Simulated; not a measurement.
Results of a calculation; reference values are marked as such.
Th, 90 electrons, occupied as [Rn] 6d2 7s2 (the NIST ground configuration).

Level of theory: Dirac Kohn-Sham, BLYP, spin-unpolarised, spherical densities, finite nucleus; open shells are shared between the two j in proportion to 2j + 1; Fermi nuclear charge, rms radius 5.7848 fm (a radial shooting solver on a logarithmic mesh with Libxc functionals).

Energy parts (Ry):
part                        energy
total                  -53046.7416
kinetic                 64149.6012
electron-nucleus      -136131.4942
Hartree                 19856.2825
exchange-correlation     -921.1311

Orbitals (lengths in bohr, moments of r in powers of bohr; <r^-3> diverges for s and p1/2):
| orbital | occ. | eigenvalue (Ry) | <r^4> | <r^-3> | small-component weight |
|---|---|---|---|---|---|
| 1s1/2 | 2 | -8060.829 | 2.205e-07 | - | 1.21e-01 |
| 2s1/2 | 2 | -1493.265 | 0.00003024 | - | 2.84e-02 |
| 2p1/2 | 2 | -1440.264 | 0.00001738 | - | 2.85e-02 |
| 2p3/2 | 4 | -1187.913 | 0.00003170 | 32630 | 2.43e-02 |
| 3s1/2 | 2 | -374.1549 | 0.001078 | - | 9.71e-03 |
| 3p1/2 | 2 | -349.7675 | 0.0009163 | - | 9.67e-03 |
| 3p3/2 | 4 | -291.9751 | 0.001421 | 8015 | 8.44e-03 |
| 3d3/2 | 4 | -252.5164 | 0.0009054 | 1423 | 8.33e-03 |
| 3d5/2 | 6 | -240.6537 | 0.001028 | 1109 | 8.02e-03 |
| 4s1/2 | 2 | -94.00467 | 0.02219 | - | 3.49e-03 |
| 4p1/2 | 2 | -83.03712 | 0.02271 | - | 3.39e-03 |
| 4p3/2 | 4 | -68.14123 | 0.03399 | 2086 | 2.92e-03 |
| 4d3/2 | 4 | -50.44015 | 0.03628 | 345.2 | 2.71e-03 |
| 4d5/2 | 6 | -47.68454 | 0.04063 | 262.0 | 2.59e-03 |
| 4f5/2 | 6 | -24.46496 | 0.04571 | 63.48 | 2.25e-03 |
| 4f7/2 | 8 | -23.76252 | 0.04834 | 59.58 | 2.20e-03 |
| 5s1/2 | 2 | -20.67416 | 0.4177 | - | 1.09e-03 |
| 5p1/2 | 2 | -16.48846 | 0.5090 | - | 1.00e-03 |
| 5p3/2 | 4 | -13.07159 | 0.7688 | 476.6 | 8.42e-04 |
| 5d3/2 | 4 | -6.92375 | 1.365 | 64.06 | 6.56e-04 |
| 5d5/2 | 6 | -6.42117 | 1.545 | 48.00 | 6.22e-04 |
| 6s1/2 | 2 | -3.33639 | 9.969 | - | 2.68e-04 |
| 6p1/2 | 2 | -2.12827 | 16.31 | - | 2.14e-04 |
| 6p3/2 | 4 | -1.55089 | 27.23 | 77.90 | 1.68e-04 |
| 6d3/2 | 0.8 | -0.23575 | 233.0 | 5.032 | 6.82e-05 |
| 6d5/2 | 1.2 | -0.19774 | 301.5 | 3.535 | 6.08e-05 |
| 7s1/2 | 2 | -0.31206 | 552.3 | - | 3.73e-05 |
| 7p1/2 | 0 | -0.11601 | 1955 | - | 1.98e-05 |
| 7p3/2 | 0 | -0.07465 | 3951 | 5.274 | 1.39e-05 |

The highest occupied level is 6d5/2 at -2.690 eV. Summed over all electrons, <r^2> = 111.2 bohr^2, which gives a Langevin (diamagnetic) susceptibility term of -88.1 x 10^-6 cm^3/mol. The electron density at the nucleus is 5.219e+06 e/bohr^3.

Cost: the run behind this took 0.16 s of wall time on one thread (processor not recorded).
